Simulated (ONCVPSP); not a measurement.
# Which change was made? (Am, ONCV)

- Element: americium (Am)
- Generator: ONCVPSP 4.0.1
- Type: optimised norm-conserving Vanderbilt (ONCV)
- Functional: revPBE
- Relativity: scalar-relativistic
- Frozen core: [Xe] 4f14 5d10
- Valence charge: 17
- Reference configuration: 5f7 6s2 6p6 7s2
- Partial waves: 6s+7s: rc 2.00 bohr, ncon 4, nbas 8, qcut 6.1 1/bohr, 2 projectors; 6p: rc 2.30 bohr, ncon 3, nbas 6, qcut 6.8 1/bohr, 1 projector; d scattering state at 0.26 Ha: rc 2.40 bohr, ncon 5, nbas 10, qcut 4.1 1/bohr, 3 projectors, debl 1.6 Ha; 5f: rc 1.30 bohr, ncon 3, nbas 7, qcut 10.8 1/bohr, local
- Local potential: the f channel
- Core correction: Teter function, fcfact 2, rcfact 1.1

In the d channel the program set the typed energies aside and used 0.050, 1.650, 3.250 Ha.

Cutoffs, loose and tight: the cutoffs (Ha) at which the residual kinetic energy of the hardest occupied pseudo-wave falls to 1 and 0.1 mHa per electron. They do not see the model core or the augmentation charge, which bear on the density cutoff. Test errors are all-electron minus pseudo excitation energies from the reference, over the configurations 5f7 6s2 6p6 7s1; 5f7 6s2 6p6 7s0; 5f6 6s2 6p6 7s0; 5f6 6s2 6p6 6d1 7s2; variants that change the core or the reference have their own tests. The largest error is taken over the tests solved by every variant that gives reliable tests at all, those not shown here included: 5f6 6s2 6p6 6d1 7s2; 5f7 6s2 6p6 7s0; 5f7 6s2 6p6 7s1.

The base gives: outcome: generated, projector energies reset by the program; cutoff, loose: 51 Ha; cutoff, tight: 58 Ha; bound ghosts: s, p; GHOST(+) flags above zero: d; largest test error (meV): -12.

(1) After one change the result is: outcome: generated, projector energies reset by the program; bound ghosts: p; GHOST(+) flags above zero: s, d; largest test error (meV): +111. Which change was it?
A. f: qcut 14.4
B. f: qcut 8
C. f: qcut 7.1

## Answers

(1) B. The others give: f: qcut 14.4 → outcome: generated, projector energies reset by the program; cutoff, loose: 66 Ha; cutoff, tight: 76 Ha; bound ghosts: s, p; GHOST(+) flags above zero: d; largest test error (meV): -12 | f: qcut 7.1 → outcome: generated, projector energies reset by the program; bound ghosts: none; GHOST(+) flags above zero: p, d; largest test error (meV): +41.

Cost: 4 timed runs behind this needed 4.7 to 4.8 s of wall time each, on one thread (processor not recorded).
